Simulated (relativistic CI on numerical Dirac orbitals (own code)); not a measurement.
# Radial parameters of Mc⁵⁰⁺

Method of calculation: Dirac-Coulomb-Breit CI, separate exchange-only KLI orbitals for each configuration, model QED, unscaled Slater integrals (own radial code, finite nucleus).

Slater integrals F^k, G^k are unscaled and averaged over j, outside the closed core [Kr] 4d10; ζ comes from projecting the Hamiltonian with its Breit term on Σ l·s of the shell.

- 4f14 5s2 5p3: F^2(5p,5p) = 230350, ζ(5p) = 1.7416e+06 cm⁻¹; <r>(5p) = 0.4436, <r^2>(5p) = 0.2215 (bohr units).
- 4f14 5s2 5p2 5d: F^2(5p,5p) = 230360, ζ(5p) = 1.7434e+06, F^2(5p,5d) = 219760, G^1(5p,5d) = 266870, G^3(5p,5d) = 171330, ζ(5d) = 169610 cm⁻¹; <r>(5p) = 0.4435, <r^2>(5p) = 0.2214, <r>(5d) = 0.4761, <r^2>(5d) = 0.2557 (bohr units).
- 4f14 5s 5p4: F^2(5p,5p) = 230390, G^1(5s,5p) = 282390, ζ(5p) = 1.7372e+06 cm⁻¹; <r>(5s) = 0.402, <r^2>(5s) = 0.1807, <r>(5p) = 0.4434, <r^2>(5p) = 0.2214 (bohr units).

Averages of the first 10 configurations, taken without configuration mixing, which lowers the lowest level and can move excited configurations by several eV; other configurations of the list can lie among them:

| Configuration | Parity | States | Average energy above the lowest level (eV) |
| --- | --- | --- | --- |
| 4f14 5s2 5p3 | odd | 20 | 324.2 |
| 4f14 5s2 5p2 5d | even | 150 | 647.1 |
| 4f14 5s 5p4 | even | 30 | 664.2 |
| 4f14 5s2 5p 5d2 | odd | 270 | 973.2 |
| 4f14 5p5 | odd | 6 | 1014.3 |
| 4f14 5s2 5p2 5f | odd | 210 | 900.3 |
| 4f14 5s 5p3 5d | odd | 400 | 983.1 |
| 4f14 5s2 5p2 5g | even | 270 | 1123.4 |
| 4f14 5s2 5p 5f2 | odd | 546 | 1477.1 |
| 4f14 5s 5p3 5f | even | 560 | 1236.8 |

Run time: the run behind this took 1.5 s of wall time on one thread (processor not recorded).
